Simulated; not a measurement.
C$_{2}$H$_{8}$OSn (`[CH3][SnH]([CH3])[OH]`). Charge 0, multiplicity 1. Sn: def2 effective core potential.

```xyz
12

C    -1.0696   -0.6607    1.4524
Sn   -0.1576    0.5713   -0.0229
C     0.6417   -0.5283   -1.6718
O     1.3674    1.3646    0.9579
H    -1.4205   -0.0437    2.2794
H    -1.9135   -1.2087    1.0316
H    -0.3344   -1.3726    1.8286
H    -1.1607    1.8638   -0.5514
H    -0.1544   -1.0501   -2.2051
H     1.1455    0.1465   -2.3643
H     1.3615   -1.2594   -1.3027
H     1.6947    2.1773    0.5683
```

List the harmonic frequencies (cm⁻¹, unscaled) at PBE0-D4/def2-TZVP. (Best estimate.)

The calculation gave: 59, 76, 87, 135, 155, 163, 515, 531, 553, 561, 609, 720, 768, 780, 793, 837, 1222, 1229, 1448, 1449, 1452, 1457, 1895, 3064, 3067, 3157, 3162, 3164, 3168, 3907.

Is this a minimum?

Yes, all 30 modes are real.

Give the ideal-gas thermochemistry at 298.15 K and 1 bar (rigid rotor, harmonic oscillator; point group C1, symmetry number 1).

Zero-point energy 240.3 kJ/mol; H(298) − E = 265.2 kJ/mol; entropy 384.2 J/(mol·K), of which translation 172.7, rotation 110.3, vibration 101.2; G(298) − E = 150.7 kJ/mol. Modes under 100 cm⁻¹ are hindered rotations or soft bends, so the harmonic entropy is rough.

Rotational constants (cm⁻¹)?

0.1475, 0.1294, 0.08746.

Wall-clock times of runs on this molecule (12 atoms): PBE0-D4/def2-TZVP relaxation, 43 s; PBE0-D4/def2-TZVP vibrational analysis, 3.1 min. They ran on 4 threads of Arm Neoverse V1. The hosts were shared, so the times are rough. The program was a development build.
